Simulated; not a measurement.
Program: an electronic-structure code.

Input:

```yaml
crystal:
  periodic: [false, false, false]
  atoms:
    - { symbol: Sn, position_ang: [-0.081809, -0.749415, -2.339015] }
    - { symbol: Cl, position_ang: [0.226359, -2.516164, -0.703678] }
    - { symbol: Cl, position_ang: [-2.356808, -0.137182, -1.800074] }
    - { symbol: H, position_ang: [0.665577, 0.732275, -0.489192] }
    - { symbol: Si, position_ang: [0.431197, 0.668052, 1.001683] }
    - { symbol: H, position_ang: [-0.868691, 0.002048, 1.246504] }
    - { symbol: H, position_ang: [1.569402, -0.077286, 1.598048] }
    - { symbol: H, position_ang: [0.414773, 2.077671, 1.485625] }
basis:
  gaussian: { orbitals: def2-SVP }
hamiltonian:
  xc: b3lyp
  dispersion: d4
neb:
  order_check: false
  images: 5
  f_tol: 0.2
  max_iterations: 8
  final_atoms:
    - { symbol: Sn, position_ang: [0.02019903, -0.29179843, -1.1440499] }
    - { symbol: Cl, position_ang: [0.20593887, -2.65927527, -1.10685316] }
    - { symbol: Cl, position_ang: [-2.1873175, 0.18990375, -1.87590758] }
    - { symbol: H, position_ang: [1.06142578, 0.24419275, -2.39986799] }
    - { symbol: Si, position_ang: [0.20365315, 0.52213124, 1.30099603] }
    - { symbol: H, position_ang: [-0.86672248, -0.1645755, 2.07069621] }
    - { symbol: H, position_ang: [1.5493873, 0.16090765, 1.82556789] }
    - { symbol: H, position_ang: [0.01343584, 1.99851282, 1.32931951] }
  initial_path:
    images:
      - { positions_ang: [[-0.081809, -0.749415, -2.339015], [0.226359, -2.516164, -0.703678], [-2.356808, -0.137182, -1.800074], [0.665577, 0.732275, -0.489192], [0.431197, 0.668052, 1.001683], [-0.868691, 0.002048, 1.246504], [1.569402, -0.077286, 1.598048], [0.414773, 2.077671, 1.485625]] }
      - { positions_ang: [[-0.0004057, -0.66849832, -2.20599854], [0.16053542, -2.42092938, -0.54005323], [-2.30009961, -0.17331977, -1.96964024], [0.48263316, 0.80626199, -0.58008819], [0.42294154, 0.60413069, 1.00822914], [-0.84406857, -0.03331925, 1.35950703], [1.61206247, -0.11500723, 1.42939465], [0.4664013, 2.00068027, 1.49855038]] }
      - { positions_ang: [[0.08099759, -0.58758164, -2.07298207], [0.09471185, -2.32569476, -0.37642846], [-2.24339122, -0.20945753, -2.13920649], [0.29968931, 0.88024898, -0.67098439], [0.41468608, 0.54020938, 1.01477528], [-0.81944614, -0.06868651, 1.47251006], [1.65472293, -0.15272846, 1.2607413], [0.5180296, 1.92368954, 1.51147577]] }
      - { positions_ang: [[0.16240089, -0.50666496, -1.93996561], [0.02888827, -2.23046013, -0.21280369], [-2.18668284, -0.2455953, -2.30877273], [0.11674547, 0.95423597, -0.76188058], [0.40643062, 0.47628807, 1.02132142], [-0.79482371, -0.10405376, 1.5855131], [1.6973834, -0.19044969, 1.09208795], [0.56965791, 1.84669881, 1.52440115]] }
      - { positions_ang: [[0.11500027, -0.43504279, -1.67466037], [0.08790514, -2.37339851, -0.51082018], [-2.18689439, -0.10042895, -2.16448435], [0.43163891, 0.7175549, -1.30787638], [0.33883813, 0.49156912, 1.11454629], [-0.81878997, -0.12422767, 1.7472408], [1.64805137, -0.07333058, 1.33658126], [0.38425055, 1.89730348, 1.45937394]] }
      - { positions_ang: [[0.06759965, -0.36342061, -1.40935514], [0.146922, -2.51633689, -0.80883667], [-2.18710594, 0.0447374, -2.02019596], [0.74653234, 0.48087382, -1.85387219], [0.27124564, 0.50685018, 1.20777116], [-0.84275623, -0.14440159, 1.9089685], [1.59871934, 0.04378854, 1.58107458], [0.1988432, 1.94790815, 1.39434672]] }
      - { positions_ang: [[0.02019903, -0.29179843, -1.1440499], [0.20593887, -2.65927527, -1.10685316], [-2.1873175, 0.18990375, -1.87590758], [1.06142578, 0.24419275, -2.39986799], [0.20365315, 0.52213124, 1.30099603], [-0.86672248, -0.1645755, 2.07069621], [1.5493873, 0.16090765, 1.82556789], [0.01343584, 1.99851282, 1.32931951]] }
  spring: -5.0
```

Run as:

```bash
$ dft run input.yaml --threads 2 --pin off --max-ram 3072MiB --backend cpu --events-out ev --progress --plain --runs-dir out
```

**Question.** Does this input run?

**Answer.** The input was rejected before any iteration.

```
Error: invalid value for `neb.spring`: must be finite and > 0; got -5 eV/Å²
```

The B3LYP-D4/def2-SVP path search behind this (8 atoms in its input) lasted 0.04 s of wall time on 2 threads of AMD EPYC 9R14 (Zen 4). The host was shared, so the time is rough. The program was a development build.
